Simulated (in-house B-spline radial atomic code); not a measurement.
Inner levels of radon as electrons are removed. A shift is the extra binding of the orbital against the neutral atom ([Xe] 4f14 5d10 6s2 6p6). The density at the nucleus is averaged over the nuclear charge. Computed with an all-electron radial atomic-structure program (B-spline basis): Dirac-Hartree-Fock, average of the configuration, finite nuclei.

```
  ion           configuration  shift of 2s1/2 (eV)  shift of 3s1/2 (eV)  shift of 5p1/2 (eV)  radius of 2s1/2 (bohr)  radius of 3s1/2 (bohr)  radius of 5p1/2 (bohr)  Σ<r²> (bohr²)  change of density at nucleus (bohr⁻³)
   Rn  [Xe] 4f14 5d10 6s2 6p6                    0                    0                    0                0.062499                 0.16232                 0.81805         76.494                                      -
  Rn+  [Xe] 4f14 5d10 6s2 6p5               9.5472               9.5309               9.4499                0.062499                 0.16232                 0.81861         65.191                                  39.36
 Rn2+  [Xe] 4f14 5d10 6s2 6p4               20.214               20.167               19.952                0.062499                 0.16232                 0.81864         56.302                                  85.87
 Rn3+  [Xe] 4f14 5d10 6s2 6p3               31.837               31.744               31.332                0.062499                 0.16232                 0.81858         48.892                                 137.49
 Rn4+  [Xe] 4f14 5d10 6s2 6p2               44.316                44.16               43.482                0.062499                 0.16232                 0.81843         42.506                                 193.19
 Rn5+  [Xe] 4f14 5d10 6s2 6p1               57.583               57.345               56.325                0.062498                 0.16232                 0.81817          36.88                                 252.63
 Rn6+      [Xe] 4f14 5d10 6s2               71.588               71.248               69.805                0.062498                 0.16232                  0.8178         31.846                                 315.22
 Rn7+      [Xe] 4f14 5d10 6s1               87.806               87.353               85.488                0.062498                 0.16232                 0.81641         28.226                                -275.52
 Rn8+          [Xe] 4f14 5d10                    ?                    ?                    ?                       ?                       ?                       ?              ?                                      ?
 Rn9+           [Xe] 4f14 5d9               129.51               128.56               123.36                0.062498                 0.16232                 0.80966         23.173                                -837.38
Rn10+           [Xe] 4f14 5d8                    ?                    ?                    ?                       ?                       ?                       ?              ?                                      ?
Rn11+           [Xe] 4f14 5d7               181.99               180.14               168.36                0.062497                  0.1623                   0.799         20.095                                -611.55
Rn12+           [Xe] 4f14 5d6                    ?                    ?                    ?                       ?                       ?                       ?              ?                                      ?
Rn13+           [Xe] 4f14 5d5               238.05               235.04               215.45                0.062496                 0.16229                 0.78822         17.372                                -351.62
Rn14+           [Xe] 4f14 5d4               267.37               263.68               239.73                0.062495                 0.16228                 0.78283          16.12                                -209.08
```

Problem. Fill in the row of Rn8+.

Solution. shift of 2s1/2 (eV): 104.67; shift of 3s1/2 (eV): 104.08; shift of 5p1/2 (eV): 101.71; radius of 2s1/2 (bohr): 0.062498; radius of 3s1/2 (bohr): 0.16232; radius of 5p1/2 (bohr): 0.81488; Σ<r²> (bohr²): 24.878; change of density at nucleus (bohr⁻³): -937.17.

Problem. Fill in the row of Rn10+.

Solution. shift of 2s1/2 (eV): 155.29; shift of 3s1/2 (eV): 153.92; shift of 5p1/2 (eV): 145.59; radius of 2s1/2 (bohr): 0.062498; radius of 3s1/2 (bohr): 0.16231; radius of 5p1/2 (bohr): 0.80435; Σ<r²> (bohr²): 21.584; change of density at nucleus (bohr⁻³): -728.72.

Problem. Fill in the row of Rn12+.

Solution. shift of 2s1/2 (eV): 209.58; shift of 3s1/2 (eV): 207.18; shift of 5p1/2 (eV): 191.66; radius of 2s1/2 (bohr): 0.062497; radius of 3s1/2 (bohr): 0.1623; radius of 5p1/2 (bohr): 0.79362; Σ<r²> (bohr²): 18.694; change of density at nucleus (bohr⁻³): -485.67.

Timing: 15 timed runs behind this took 1.2 to 2.4 s of wall time each (median 1.7 s), on one thread (processor not recorded).
